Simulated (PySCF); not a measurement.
Cartesian coordinates (Å):
SMILES: [Br]
```xyz
1

Br     0.0000     0.0000     0.0000
```
Charge 0, spin multiplicity 2.

**Question.** Give the highest occupied spin orbital and total energy at the level ωB97X-D3(BJ)/def2-TZVP run with PySCF.

**Answer.** 
- highest occupied spin orbital: -11.29 eV
- total energy: -2574.0224 Ha
